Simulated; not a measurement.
Consider the ligand exchange at a Ge–N bond: `[F][GeH2][NH][GeH3]` + `NC(=O)S` → `O=C(S)[NH][GeH3]` + `[NH2][GeH2][F]`.

Program: an electronic-structure code. Geometries: PBE0-D4/def2-TZVP. ΔE: electronic, gas phase. CCSD(T)/CBS adds triple-zeta CCSD(T) − MP2 to the extrapolated MP2 energy (def2 sets, frozen cores). DFT in def2-TZVPP. For Ge outer-core shells are correlated without core-valence functions, which leaves a few kJ/mol of doubt a bond. Scalar relativity is left out up to krypton. Each species was taken in one conformer, which may not be the lowest.

Q: Is it downhill or uphill in electronic energy at CCSD(T)/CBS, and by how much? (An estimate is asked.)

A: Computed: Downhill: ΔE = -18.2 kJ/mol.

Q: What do these levels give: BLYP-D4, B97M-V, ωB97X-V, revPBE, CCSD/def2-TZVPP, CCSD/CBS(def2)? (Best estimate.)

A: the program gave: BLYP-D4 -19.1, B97M-V -18.8, ωB97X-V -18.6, revPBE -17.4, CCSD/def2-TZVPP -18.1, CCSD/CBS(def2) -17.1 kJ/mol.

Largest T1 diagnostic among the species: 0.015.

Leaving LDA and LC-ωPBE aside and taking each functional with its dispersion term where it has one, the values, not all of them listed here, spread over 2.8 kJ/mol, from revPBE-D4 to BHLYP-D4. In def2-TZVPP, CCSD(T) changes the Hartree–Fock value by −3.8 kJ/mol (the triples alone add −1.0 kJ/mol) and MP2 changes it by −4.8 kJ/mol.

Wall times of runs on species here (7 to 10 atoms): revPBE-D4/def2-TZVPP single point (4 runs), 1.2 to 3.8 s each on 2 to 4 threads; PBE0-D4/def2-TZVP vibrational analysis (4 runs), 46 s to 3.6 min each on 2 to 4 threads, plus one NVIDIA H100 GPU for one of the runs. They ran on AMD EPYC 7R13 or Arm Neoverse V2 (where recorded). Some hosts and some GPUs were shared, and the program was a development build.
